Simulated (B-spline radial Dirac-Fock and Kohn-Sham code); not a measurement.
## K-line shifts caused by a second vacancy in Pu⁺

System: plutonium as Pu⁺, 1s2 2s2 2p6 3s2 3p6 3d10 4s2 4p6 4d10 4f14 5s2 5p6 5d10 5f6 6s2 6p6 6d1 (an excited configuration).

Input file task.json (cfg lists n, l and occupation; rrms is the nuclear radius in fm):

```json
{"items": [{
  "Z": 94,
  "q": 1,
  "cfg": [[1, 0, 2], [2, 0, 2], [2, 1, 6], [3, 0, 2], [3, 1, 6], [3, 2, 10], [4, 0, 2], [4, 1, 6], [4, 2, 10], [4, 3, 14], [5, 0, 2], [5, 1, 6], [5, 2, 10], [5, 3, 6], [6, 0, 2], [6, 1, 6], [6, 2, 1]],
  "A": 244,
  "rrms": 5.8948,
  "do": ["binding", "quiet", "double"]
}]}
```

Launch: `python xray_run.py task.json out`

Level of theory: ΔSCF Dirac-Fock with Breit, self-energy and vacuum polarisation, finite nucleus, configuration average; a radial B-spline solver. Each two-hole energy is an average over J within one jj subconfiguration, not an observable level; in light atoms, where LS coupling holds, the j-resolved values are not observed lines, and for a K spectator the Kα1 hypersatellite is nearly forbidden. No correlation.

Lines without a spectator: Kα2 (K-L2) 99514.9 eV, Kα1 (K-L3) 103725.3 eV, Kβ3 (K-M2) 116223.8 eV, Kβ1 (K-M3) 117207.8 eV. Shifts in eV with one spectator hole (a dash: not computed, or left out as unreliable):

| spectator hole | Kα2 | Kα1 | Kβ3 | Kβ1 |
| --- | --- | --- | --- | --- |
| K (1s) | +1457.2 | +1649.6 | +1912.2 | +1958.6 |
| L2 (2p1/2) | +208.5 | +305.8 | – | +521.0 |
| L3 (2p3/2) | +113.4 | +141.0 | +315.8 | – |
| M2 (3p1/2) | – | +53.2 | +88.9 | +106.9 |
| M3 (3p3/2) | +19.54 | – | +60.4 | +64.1 |
| M4 (3d3/2) | +5.52 | +3.35 | – | – |
| M5 (3d5/2) | -0.95 | +5.03 | – | – |
